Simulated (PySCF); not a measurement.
C2H7O2, SMILES OCC[OH2+], charge +1.

Geometry: PBE0-D3(BJ)/def2-SVP. The isomer is the one that the SMILES or the coordinates give; other isomers of the formula were not compared. The values are those of a single conformer.

Two levels are set side by side: TDA-PBE/def2-SVPD (PySCF) and TDA-M06-2X/def2-SVPD (PySCF). Vertical, same geometry. The lowest singlet is HOMO→LUMO 99 % with PBE and HOMO→LUMO 74 %, HOMO→LUMO+1 18 % with the other functional; states are paired by order. Differences are taken from unrounded values.

| quantity | TDA-M06-2X | TDA-PBE | TDA-PBE minus TDA-M06-2X |
|---|---|---|---|
| lowest singlet excitation (eV) | 8.56 | 6.98 | -1.57 |
| lowest triplet excitation (TDA) (eV) | 8.20 | 6.77 | -1.43 |

A lower first singlet is the usual sign of a functional without exact exchange. Differences between two approximate levels are no errors against the true value.

Rough cost on one machine, each run with all the roots and properties that it gave: TDA-M06-2X against TDA-PBE about 8 times.
